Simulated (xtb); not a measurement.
Intended: Cl$_{3}$Dy (SMILES [Cl][Dy]([Cl])[Cl]), sextet, geometry from GFN2-xTB (such geometries of metal compounds can be far from the true shape) (GFN-xTB holds the 4f electrons in the core, so unpaired electrons go into valence orbitals and the state isn't the physical one), GFN2-xTB (xtb).

Here is a job for xtb.
```
$ xtb mol.xyz --gfn 2 --chrg 0 --uhf 5 --json

# file mol.xyz
5

Dy    0.21005929    0.15835958   -0.35201752
Cl    2.37204470   -0.86329879    0.18256527
Cl   -1.03914696   -0.65981184    1.54762737
Cl   -2.14842202    0.90830285   -0.36353639
```

What the program printed (banner, timings and long lists left out):

```
########################################################################
[ERROR] Program stopped due to fatal error
-2- reading geometry input 'mol.xyz' failed
-1- Error: Atom number missmatch in xyz file
 --> mol.xyz:1:1
  |
1 | 5
  | ^ found 4 atoms in input
  |
########################################################################
```

**Question.** Why isn't this the intended calculation, and what should change?

**Answer.** The first line of the XYZ file counts one atom too many. The program stops before any SCF cycle: `-1- Error: Atom number missmatch in xyz file`. Mend: give the true count.
```diff
 # file mol.xyz
-5
+4
```
The mended run converges to -14.63512 Eh.
